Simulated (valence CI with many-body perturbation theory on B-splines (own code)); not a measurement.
Results of a calculation; reference values are marked as such.
**Og¹⁴⁺: input, log and results**

Level of theory: valence CI with perturbative core correlation (CI+MBPT): four valence electrons over a frozen Dirac-Fock core [Rn] 5f14, radial functions for each j: 9 s, 9 p, 10 d, 8 f, 5 g, 3 h, 1 i, with the one-electron correlation potential Σ1 (screened to all orders), the two-electron term Σ2, the three-electron term Σ3, Breit, model QED; selected single and double excitations, second order for the rest (own B-spline code, finite nucleus).

Command, and the settings that its task file holds:

```sh
python run_cv.py task.json out
```

```
atom Og  Z=118  mass_number=295  rms_radius_fm=6.1352
core [Rn] 5f14
valence 6d4
avg = 1
basis = L
breit = 1
cap = 40000
capref = 1200
cscale = 1
de = 0.0
dress = 0
eps = 2e-08
h = 0.27
hh = 1
l2 = 3
lcore = 6
maxit = 60
n2 = 5
natural = 1
nlev = 60
nno = [6, 6, 7, 6, 4, 3, 1]
nroot = 26
nsp = [3, 3, 3, 2, 1, 0, 0]
pt2 = 1
qed = 1
rpa = 1
s1 = 1
s2 = 1
s3 = 1
screen = 1
tol = 2e-05
```

Q: Roughly how long does this run take on one core of Arm Neoverse V2, and how much memory?

A: 4.3 min on 1 thread of Arm Neoverse V2 (shared host), peak memory 1.4 GiB.

Log. The first blocks belong to the next ion, which gives the ionisation energy. Fields: 2J, parity (1 odd), roots, reference size, generating configurations, candidates as configurations/state functions, variational space P, stored matrix elements, Davidson steps; e2 is the range of second-order energies in hartree. The first line gives the box (bohr), its intervals, the orbitals and the steps of their self-consistent field. Window is the range of levels sought, series limit the energy at which the first omitted orbital would enter, core excitation an estimate of the first excitation out of the core, left out the lowest levels not solved, and shifts from estimates the range by which levels moved from their first estimate, all in cm⁻¹.

```
rmax 12.0 intervals 61 orbitals 81 references ['6d4', '6d3 7s', '6d2 7s2', '6d3 7p', '6d3 6f'] scf 5 t 2.1
2J=3 par=0 roots 2 ref 41 generators 5 cand 5604/12565 P 1178/2929 nnz 2.5e+06 it 5
2J=3 par=0 roots 2 ref 41 generators 15 cand 9933/24238 P 1931/4859 nnz 5.4e+06 it 5
   second order: generators 27 cand 15741/37747 e2 -0.00003 -0.00002
reference levels 715, estimated 95, window 410576 1/cm; series limit 1169895, core excitation 513220
2J=0 par=0 roots 7 ref 15 generators 14 cand 16105/36302 P 4221/7995 nnz 8e+06 it 5
2J=0 par=0 roots 7 ref 15 generators 40 cand 45244/109997 P 7405/15123 nnz 1.8e+07 it 5
   second order: generators 86 cand 81477/209614 e2 -0.00010 -0.00002
2J=2 par=0 roots 9 ref 30 generators 12 cand 19786/127662 P 1755/7995 nnz 1e+07 it 5
2J=2 par=0 roots 9 ref 30 generators 41 cand 46215/287182 P 6260/30276 nnz 9.8e+07 it 7
   second order: generators 83 cand 78631/526503 e2 -0.00014 -0.00005
2J=8 par=0 roots 11 ref 53 generators 12 cand 19653/243738 P 1095/7993 nnz 1.2e+07 it 5
2J=8 par=0 roots 11 ref 53 generators 45 cand 53567/599965 P 3780/28461 nnz 1.2e+08 it 9
   second order: generators 94 cand 84901/1051648 e2 -0.00064 -0.00023
2J=4 par=0 roots 13 ref 50 generators 17 cand 23661/209398 P 1263/7990 nnz 1.1e+07 it 5
2J=4 par=0 roots 13 ref 50 generators 54 cand 53975/485120 P 4567/29818 nnz 1.2e+08 it 8
   second order: generators 109 cand 81591/777977 e2 -0.00047 -0.00015
2J=6 par=0 roots 11 ref 51 generators 9 cand 19783/232080 P 1102/7998 nnz 1.2e+07 it 8
2J=6 par=0 roots 11 ref 51 generators 42 cand 54176/601630 P 3806/29096 nnz 1.2e+08 it 8
   second order: generators 84 cand 78514/911060 e2 -0.00053 -0.00023
2J=10 par=0 roots 5 ref 42 generators 6 cand 10093/99858 P 1293/8000 nnz 1.2e+07 it 5
2J=10 par=0 roots 5 ref 42 generators 32 cand 44154/453326 P 4168/28818 nnz 1.2e+08 it 8
   second order: generators 61 cand 70086/810768 e2 -0.00031 -0.00022
2J=12 par=0 roots 3 ref 32 generators 4 cand 9259/86128 P 1420/7999 nnz 1.3e+07 it 4
2J=12 par=0 roots 3 ref 32 generators 18 cand 36283/336115 P 4392/27345 nnz 1.1e+08 it 6
   second order: generators 41 cand 54477/556946 e2 -0.00017 -0.00011
2J=4 par=1 roots 1 ref 82 generators 6 cand 13368/82854 P 1381/6617 nnz 7.9e+06 it 5
2J=4 par=1 roots 1 ref 82 generators 17 cand 34225/282468 P 2181/11063 nnz 1.8e+07 it 5
   second order: generators 26 cand 50318/417255 e2 -0.00016 -0.00016
2J=2 par=1 roots 1 ref 61 generators 6 cand 13986/75726 P 1579/5913 nnz 6e+06 it 5
2J=2 par=1 roots 1 ref 61 generators 17 cand 33027/182318 P 2648/10639 nnz 1.4e+07 it 5
   second order: generators 26 cand 49147/297967 e2 -0.00015 -0.00015
left out: unestimated 595478, estimated 446477, shifts from estimates -44 to 103
operators 11.4
```

The Davidson iterations converged.

No measured spectrum was set against this ion. As an estimate, terms of the open shell hold to 2 to 4 % of their energy, and close levels can change places. Core correlation moves these levels by up to 17000 cm⁻¹, and in measured spectra 5 to 20 % of such shifts remained as error; rates that hang on mixing are uncertain with them. The list stops below the first excitations out of the core. The start configuration was taken from a lighter ion of the sequence.

| Quantity | Value |
| --- | --- |
| Valence energy | -41.89387 hartree |
| Ionisation energy | 254.24 eV |
| Reference configurations for the orbitals | 6d4, 6d3 7s, 6d2 7s2, 6d3 7p, 6d3 6f |
| Radial orbitals | 81 |
| Box radius | 12.02 bohr |
| Largest variational space | 30276 |
| Lowest levels | (6d3/2^4) J=0 0.0, (6d3/2^3 6d5/2) J=1 61989, (6d3/2^3 6d5/2) J=4 78106, (6d3/2^3 6d5/2) J=2 79174, (6d3/2^3 6d5/2) J=3 83635, (6d3/2^2 6d5/2^2) J=0 [a] 135670, (6d3/2^2 6d5/2^2) J=2 [a] 135840, (6d3/2^2 6d5/2^2) J=4 [a] 139820, (6d3/2^2 6d5/2^2) J=3 [a] 140940, (6d3/2^2 6d5/2^2) J=5 147150, (6d3/2^2 6d5/2^2) J=1 150210, (6d3/2^2 6d5/2^2) J=6 151890, (6d3/2^2 6d5/2^2) J=3 [b] 155400, (6d3/2^2 6d5/2^2) J=2 [b] 156980 cm⁻¹ |

Levels are named by their leading jj configuration (3d3/2^4 stands for four electrons in 3d with j = 3/2), which in mixed levels can hold well under half, so a name can repeat and another be missing. Letters in brackets count levels of one name in rising energy.
